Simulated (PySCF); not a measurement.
# Removing the step error of a finite difference

System: C₂H₈BF₂N (SMILES CNC.FBF), singlet, geometry from GFN2-xTB. Level: HF/6-31G, polarisability in PySCF. Sums are taken with unrounded values, so a last digit can differ.

Second differences of the energy in a field along z gave a polarisability along z of 36.779 bohr³ at step 0.02 and 36.995 bohr³ at step 0.05 (atomic units).

Extrapolate to zero step.

The leading error of a symmetric difference goes as h², so A(h) = A0 + c h². Then c = (36.995 - (36.779))/(0.05² - 0.02²) = 103 (atomic units) and A0 = 36.779 - c × 0.02² = 36.737 bohr³. The analytic value from the same program and level is 36.740 bohr³: the smaller step missed it by 0.039, the extrapolation by -0.002.
